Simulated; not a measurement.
All-electron atom: neutral moscovium in [Rn] 5f14 6d10 7s2 7p3 (a chosen configuration; the ground configuration is not known).

Method: scalar-relativistic Kohn-Sham, PBE, spin-polarised, spherical densities, finite nucleus; open shells are filled with parallel spins first (spin-orbit coupling, left out, can overturn this in heavy ions); Fermi nuclear charge, rms radius 6.1 fm (estimated from 0.836 A^(1/3) + 0.57 fm); computed with a radial shooting solver on a logarithmic mesh with Libxc functionals.

Energy parts (hartree):
| part | energy |
|---|---|
| total | -50426.5800 |
| kinetic | 68430.8867 |
| electron-nucleus | -135893.3489 |
| Hartree | 17754.5268 |
| exchange-correlation | -718.6445 |

Orbitals (lengths in bohr, moments of r in powers of bohr; <r^-3> diverges for s and p1/2; r(90%) holds 90 % of the orbital's charge):
| orbital | occ. | eigenvalue (hartree) | r(90%) | <r^-3> |
|---|---|---|---|---|
| 1s up | 1 | -7601.715 | 0.0179 | - |
| 1s down | 1 | -7601.714 | 0.0179 | - |
| 2s up | 1 | -1568.983 | 0.0621 | - |
| 2s down | 1 | -1568.983 | 0.0621 | - |
| 2p up | 3 | -1154.626 | 0.0662 | 132400 |
| 2p down | 3 | -1154.626 | 0.0662 | 132400 |
| 3s up | 1 | -423.4813 | 0.152 | - |
| 3s down | 1 | -423.4808 | 0.152 | - |
| 3p up | 3 | -313.3866 | 0.170 | 35270 |
| 3p down | 3 | -313.3862 | 0.170 | 35270 |
| 3d up | 5 | -250.3189 | 0.162 | 2963 |
| 3d down | 5 | -250.3186 | 0.162 | 2963 |
| 4s up | 1 | -122.7883 | 0.313 | - |
| 4s down | 1 | -122.7877 | 0.313 | - |
| 4p up | 3 | -87.21652 | 0.357 | 10360 |
| 4p down | 3 | -87.21592 | 0.357 | 10360 |
| 4d up | 5 | -63.25440 | 0.377 | 824.2 |
| 4d down | 5 | -63.25379 | 0.377 | 824.2 |
| 4f up | 7 | -41.52250 | 0.368 | 193.4 |
| 4f down | 7 | -41.52191 | 0.368 | 193.4 |
| 5s up | 1 | -32.85087 | 0.603 | - |
| 5s down | 1 | -32.84976 | 0.603 | - |
| 5p up | 3 | -20.93271 | 0.707 | 3022 |
| 5p down | 3 | -20.93171 | 0.707 | 3022 |
| 5d up | 5 | -12.11212 | 0.808 | 214.5 |
| 5d down | 5 | -12.11083 | 0.808 | 214.5 |
| 6s up | 1 | -6.47655 | 1.21 | - |
| 6s down | 1 | -6.47358 | 1.21 | - |
| 5f up | 7 | -4.10645 | 0.980 | 38.17 |
| 5f down | 7 | -4.10465 | 0.980 | 38.18 |
| 6p up | 3 | -3.14850 | 1.53 | 649.8 |
| 6p down | 3 | -3.14602 | 1.53 | 650.0 |
| 6d up | 5 | -0.79627 | 2.19 | 29.41 |
| 6d down | 5 | -0.78354 | 2.15 | 30.05 |
| 7s up | 1 | -0.68934 | 2.99 | - |
| 7s down | 1 | -0.64884 | 2.94 | - |
| 7p up | 3 | -0.17605 | 4.84 | 52.39 |
| 7p down | 0 | -0.11313 | 4.89 | 53.88 |

The highest occupied level is 7p up at -4.790 eV. The density falls to 0.001 e/bohr^3 at r = 4.88 bohr. The spin density at the nucleus is -174.9 e/bohr^3 (1s -4.7, 2s 2.4, 3s 1.3, 4s 0.2, 5s 1.3, 6s 2.7, 7s -178.2). Spin moment in Bohr magnetons: 3. Summed over all electrons, <r^2> = 94.79 bohr^2, which gives a Langevin (diamagnetic) susceptibility term of -75.1 x 10^-6 cm^3/mol.

The run behind this took 0.41 s of wall time on one thread (processor not recorded).
